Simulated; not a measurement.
Born–Oppenheimer molecular dynamics of Cl2H2OSn (6 atoms, charge 0, multiplicity 1). It starts from a relaxed structure.

The calculation used RKS PBE0-D4/def2-SVP.

* ensemble: NVT, Nosé–Hoover chain
* time step: 0.5 fs
* steps asked: 100
* set temperature: 700 K
* thermostat: time constant 100 fs, chain length 3 (defaults)
* seed: 900078

Frames 0.5 fs apart, positions in Å, forces in eV/Å.

Velocities at 20 fs (Å/ps):

```
Sn 0.44 0.15 -1.14
O -1.53 -5.83 -0.07
H -9.62 18.78 44.13
Cl 0.68 0.92 0.34
H 4.58 13.03 4.57
Cl -1.31 0.29 2.12
```

```xyz
6
Properties=species:S:1:pos:R:3:forces:R:3 time_fs=20 energy_less_start_eV=0.175 T=367
Sn -0.133 0.083 -0.072 -1.35 0.38 -0.15
O -0.536 0.102 1.833 -0.63 0.89 -0.20
H 0.006 -0.416 2.415 0.59 -0.52 0.32
Cl 2.080 -0.157 -0.425 1.51 -0.15 -0.14
H -0.768 1.325 -1.068 0.10 0.04 0.44
Cl -1.192 -1.825 -0.810 -0.23 -0.64 -0.26
6
Properties=species:S:1:pos:R:3:forces:R:3 time_fs=20.5 energy_less_start_eV=0.177 T=364
Sn -0.132 0.083 -0.073 -1.34 0.38 -0.09
O -0.537 0.099 1.833 -0.47 0.73 -0.01
H 0.002 -0.407 2.437 0.41 -0.33 0.07
Cl 2.080 -0.157 -0.424 1.51 -0.15 -0.15
H -0.765 1.332 -1.065 0.11 0.01 0.45
Cl -1.193 -1.824 -0.809 -0.23 -0.64 -0.27
6
Properties=species:S:1:pos:R:3:forces:R:3 time_fs=21 energy_less_start_eV=0.180 T=357
Sn -0.132 0.083 -0.073 -1.32 0.37 -0.03
O -0.538 0.097 1.833 -0.26 0.52 0.24
H -0.001 -0.399 2.460 0.20 -0.11 -0.24
Cl 2.081 -0.156 -0.424 1.51 -0.15 -0.15
H -0.763 1.338 -1.061 0.11 -0.01 0.46
Cl -1.193 -1.824 -0.808 -0.23 -0.63 -0.27
6
Properties=species:S:1:pos:R:3:forces:R:3 time_fs=21.5 energy_less_start_eV=0.187 T=344
Sn -0.132 0.083 -0.074 -1.30 0.36 0.03
O -0.539 0.094 1.833 -0.05 0.32 0.52
H -0.004 -0.392 2.482 -0.02 0.11 -0.57
Cl 2.082 -0.156 -0.424 1.51 -0.15 -0.16
H -0.760 1.345 -1.056 0.11 -0.03 0.46
Cl -1.194 -1.824 -0.807 -0.23 -0.62 -0.28
6
Properties=species:S:1:pos:R:3:forces:R:3 time_fs=22 energy_less_start_eV=0.197 T=325
Sn -0.132 0.083 -0.075 -1.28 0.35 0.10
O -0.540 0.091 1.833 0.12 0.16 0.76
H -0.007 -0.384 2.503 -0.21 0.28 -0.87
Cl 2.082 -0.155 -0.424 1.50 -0.15 -0.16
H -0.756 1.351 -1.050 0.10 -0.03 0.45
Cl -1.195 -1.824 -0.806 -0.23 -0.61 -0.28
6
Properties=species:S:1:pos:R:3:forces:R:3 time_fs=22.5 energy_less_start_eV=0.208 T=305
Sn -0.132 0.084 -0.075 -1.25 0.33 0.17
O -0.541 0.089 1.833 0.25 0.05 0.95
H -0.010 -0.375 2.521 -0.34 0.40 -1.11
Cl 2.083 -0.155 -0.424 1.49 -0.15 -0.16
H -0.753 1.358 -1.043 0.09 -0.03 0.44
Cl -1.195 -1.824 -0.805 -0.23 -0.60 -0.29
6
Properties=species:S:1:pos:R:3:forces:R:3 time_fs=23 energy_less_start_eV=0.217 T=289
Sn -0.132 0.084 -0.076 -1.22 0.31 0.25
O -0.542 0.086 1.834 0.31 -0.01 1.06
H -0.014 -0.365 2.537 -0.41 0.46 -1.27
Cl 2.084 -0.155 -0.424 1.48 -0.15 -0.16
H -0.749 1.364 -1.035 0.08 -0.03 0.42
Cl -1.196 -1.824 -0.804 -0.23 -0.59 -0.29
6
Properties=species:S:1:pos:R:3:forces:R:3 time_fs=23.5 energy_less_start_eV=0.221 T=280
Sn -0.132 0.084 -0.076 -1.19 0.28 0.33
O -0.542 0.084 1.834 0.31 0.00 1.07
H -0.019 -0.354 2.550 -0.41 0.46 -1.33
Cl 2.085 -0.154 -0.424 1.46 -0.15 -0.17
H -0.746 1.370 -1.026 0.06 -0.02 0.39
Cl -1.197 -1.825 -0.803 -0.23 -0.58 -0.30
6
Properties=species:S:1:pos:R:3:forces:R:3 time_fs=24 energy_less_start_eV=0.221 T=281
Sn -0.132 0.084 -0.077 -1.15 0.25 0.42
O -0.543 0.081 1.835 0.24 0.07 0.96
H -0.025 -0.343 2.560 -0.34 0.39 -1.28
Cl 2.086 -0.154 -0.423 1.44 -0.15 -0.17
H -0.742 1.377 -1.016 0.04 0.00 0.37
Cl -1.198 -1.825 -0.802 -0.23 -0.56 -0.30
6
Properties=species:S:1:pos:R:3:forces:R:3 time_fs=24.5 energy_less_start_eV=0.217 T=288
Sn -0.132 0.084 -0.077 -1.12 0.21 0.51
O -0.544 0.078 1.836 0.10 0.18 0.75
H -0.032 -0.330 2.567 -0.19 0.28 -1.13
Cl 2.087 -0.153 -0.423 1.42 -0.14 -0.17
H -0.738 1.383 -1.004 0.02 0.02 0.33
Cl -1.198 -1.825 -0.801 -0.23 -0.55 -0.30
6
Properties=species:S:1:pos:R:3:forces:R:3 time_fs=25 energy_less_start_eV=0.213 T=297
Sn -0.132 0.084 -0.078 -1.08 0.18 0.60
O -0.545 0.076 1.837 -0.10 0.34 0.44
H -0.039 -0.316 2.571 0.01 0.11 -0.87
Cl 2.088 -0.153 -0.423 1.39 -0.14 -0.16
H -0.733 1.389 -0.993 0.00 0.05 0.30
Cl -1.199 -1.825 -0.800 -0.22 -0.53 -0.30
6
Properties=species:S:1:pos:R:3:forces:R:3 time_fs=25.5 energy_less_start_eV=0.210 T=303
Sn -0.132 0.084 -0.079 -1.04 0.14 0.69
O -0.545 0.073 1.838 -0.34 0.52 0.04
H -0.046 -0.302 2.573 0.26 -0.07 -0.53
Cl 2.090 -0.153 -0.423 1.36 -0.14 -0.16
H -0.729 1.396 -0.980 -0.02 0.07 0.26
Cl -1.200 -1.825 -0.799 -0.22 -0.51 -0.30
```

Of the whole run (50 fs, mean temperature of the second half 328 K): The conserved energy stayed within 0.13 meV per atom of its start (net change 0.096 meV per atom), so the integration is sound. The mean temperature of the second half is 53 % below the set value. A run of 0.05 ps of so small a system gives no equilibrium averages.

The run took 4.3 min on 2 threads of Arm Neoverse V1, on a shared host, peak memory 0.19 GiB.
